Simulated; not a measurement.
`F[SiH](Cl)C(F)(F)F` and `N#CC(F)(F)F` differ in one atom or group.

PBE0-D4/def2-TZVP geometries, multiplicity 1.

```
                                        property  `F[SiH](Cl)C(F)(F)F`
size of the dipole moment (B3LYP/def2-TZVPP) / D                  1.62
           HOMO–LUMO gap (B3LYP/def2-TZVPP) / eV                  8.85
             HOMO–LUMO gap (PBE/def2-TZVPP) / eV                  6.84
             LUMO energy (B3LYP/def2-TZVPP) / eV                 -0.53
             HOMO energy (B3LYP/def2-TZVPP) / eV                 -9.38
               HOMO energy (PBE/def2-TZVPP) / eV                 -8.05
```

Question: Give the same properties after the change, and the shifts. (Best estimate.)

Answer: the program gave:
```tsv
property	`N#CC(F)(F)F`	shift
size of the dipole moment (B3LYP/def2-TZVPP) / D	1.40	-0.22
HOMO–LUMO gap (B3LYP/def2-TZVPP) / eV	9.78	0.93
HOMO–LUMO gap (PBE/def2-TZVPP) / eV	7.71	0.87
LUMO energy (B3LYP/def2-TZVPP) / eV	-1.09	-0.56
HOMO energy (B3LYP/def2-TZVPP) / eV	-10.86	-1.48
HOMO energy (PBE/def2-TZVPP) / eV	-9.62	-1.57
```

With PBE0 the HOMO falls by 1.53 eV and the LUMO falls by 0.48 eV, so the gap widens by about 1.05 eV. PBE moves the HOMO by -1.57 eV and ωB97M-V by -1.66 eV. The zero-point energy changes by -13.2 kJ/mol with -6 modes. Dipoles are sizes alone; their direction can turn.

B3LYP here is the variant with VWN-RPA as its local correlation; programs differ in this.

Positive LUMOs are unbound, so they and the gaps depend on the basis.

Wall times of runs on species here (6 to 8 atoms): PBE0-D4/def2-TZVPP single point (2 runs), 2.6 to 4.1 s each; B97M-V/def2-TZVPP single point (2 runs), 7.5 to 9 s each; wB97M-V/def2-TZVPP single point (2 runs), 8.5 to 14 s each; PBE0-D4/def2-TZVP relaxation (2 runs), 18 to 44 s each; PBE0-D4/def2-TZVP vibrational analysis (2 runs), 83 s to 2.7 min each. They ran on 2 to 4 threads (processor not recorded). The program was a development build.
